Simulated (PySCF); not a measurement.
**Mo(C2H4)(CO)5: computed shieldings and shifts**

Mo(C2H4)(CO)5, C7H4MoO5.

Bonds: Mo1-C2, Mo1-C3, Mo1-C8, Mo1-C10, Mo1-C12, Mo1-C14, Mo1-C16, C2-C3, C8-O9, C10-O11, C12-O13, C14-O15, C16-O17. C2 carries H4, H5; C3 carries H6, H7.

GIAO calculations in PySCF 2.14 on the PBE0-D3(BJ)/def2-SVP structure: isolated species, scalar relativity only through the core potential, equivalent atoms averaged; basis pcSseg-1 (def2-TZVP on Mo).

(1) Give the isotropic shieldings (ppm) with PBE0, wB97X-D.

(2) And the chemical shifts, against references computed in the same way?

(3) Which part of the shielding of O9 depends on the functional?

Results:

(1) 
```
             atoms                           environment   PBE0  wB97X-D
                O9                    oxygen bonded to C  -96.3   -100.7
   O11/O13/O15/O17                    oxygen bonded to C  -93.3    -95.5
                C8                carbon bonded to Mo, O  -39.3    -42.3
   C10/C12/C14/C16                carbon bonded to Mo, O  -35.3    -37.5
             C2/C3           carbon bonded to C, Mo, 2 H  114.7    115.4
       H4/H5/H6/H7  hydrogen on a carbon bonded to C, Mo  27.61    27.79
HOMO–LUMO gap (eV)                                     –   5.11     8.37
```

(2) 
```
          atoms  nucleus, reference   PBE0  wB97X-D
             O9            ¹⁷O, H2O  430.9    433.9
O11/O13/O15/O17            ¹⁷O, H2O  427.9    428.7
             C8            ¹³C, TMS  223.7    226.8
C10/C12/C14/C16            ¹³C, TMS  219.7    222.1
          C2/C3            ¹³C, TMS   69.7     69.1
    H4/H5/H6/H7             ¹H, TMS   3.65     3.59
```

(3) Diamagnetic: PBE0 401, wB97X-D 402 ppm; paramagnetic: PBE0 -498, wB97X-D -502 ppm. The diamagnetic part, set mainly by inner electrons, hardly moves; the paramagnetic part goes with low-lying magnetically allowed excitations and carries the spread.

Mo is described by an effective core potential, so it has no shielding of its own here; spin–orbit effects on the atoms bonded to it, which can be large, are absent, and the values of these neighbours are rough. Unscaled 17O shifts of doubly bonded oxygen tend to come out too high, by tens of ppm or more. Experimental scales use liquid or dissolved standards, which lie at an offset from isolated H2O (liquid H2O: subtract about 36 ppm).

Wall times with 17 atoms in the input: PBE0/pcSseg-1 Mo:def2-TZVP NMR shielding, 3.6 min; wB97X-D/pcSseg-1 Mo:def2-TZVP NMR shielding, 3.6 min. They ran on one thread of AMD EPYC. This isn't a like-for-like benchmark. The hosts were shared with other jobs.
